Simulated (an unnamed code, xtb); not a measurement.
One start, two levels: C2H8Ge2 (intended: SMILES [GeH3]/[CH]=[CH]/[GeH3]), torsions set: H5-Ge1-C2-C3 = -120 deg, C2-C3-Ge4-H10 = 120 deg.

```xyz
12

Ge     0.2714     2.1982    -0.7377
C      0.3304     0.5352     0.2257
C     -0.3281    -0.5331    -0.2257
Ge    -0.2717    -2.1984     0.7350
H      1.7084     2.6011    -1.1559
H     -0.6099     2.0307    -2.0017
H     -0.3300     3.2986     0.1732
H      0.9087     0.4813     1.1425
H     -0.9059    -0.4776    -1.1427
H     -1.7099    -2.5994     1.1509
H      0.6046    -2.0300     2.0022
H      0.3321    -3.3064    -0.1657
```
Charge 0, spin multiplicity 1.

With GFN2-xTB in xtb 6.7.1 the first stationary point (minimum) lies 3.96 kcal/mol below the start; the intended bonds are there; point group C2h.

Task: What does PBE0/def2-TZVP, restricted (unnamed code) give from the same start?

Result: The same connectivity: the first stationary point (minimum) lies 0.84 kcal/mol below the start; the intended bonds are there; point group C2h.
Bonds (Å): Ge1–C2 1.945, Ge1–H5 1.539, Ge1–H6 1.538, Ge1–H7 1.539, C2–C3 1.332, C2–H8 1.090, C3–Ge4 1.945, C3–H9 1.090, Ge4–H10 1.539, Ge4–H11 1.538, Ge4–H12 1.539; angles (°): C2–Ge1–H5 110.5, C2–Ge1–H6 108.5, C2–Ge1–H7 110.5, H5–Ge1–H6 109.7, H5–Ge1–H7 108.0, H6–Ge1–H7 109.7, Ge1–C2–C3 123.4, Ge1–C2–H8 117.3, C3–C2–H8 119.3, C2–C3–Ge4 123.4, C2–C3–H9 119.3, Ge4–C3–H9 117.3, C3–Ge4–H10 110.5, C3–Ge4–H11 108.5 (the first ones only).  Bonds are judged by distance (1.2 times the sum of covalent radii, 1.32 for bridging hydrogen, 1.5 where pieces are held stiffly; atoms across a flat four-ring of two O, N, S or halogen bridges, and doubly bridged s-block atoms, are not joined).
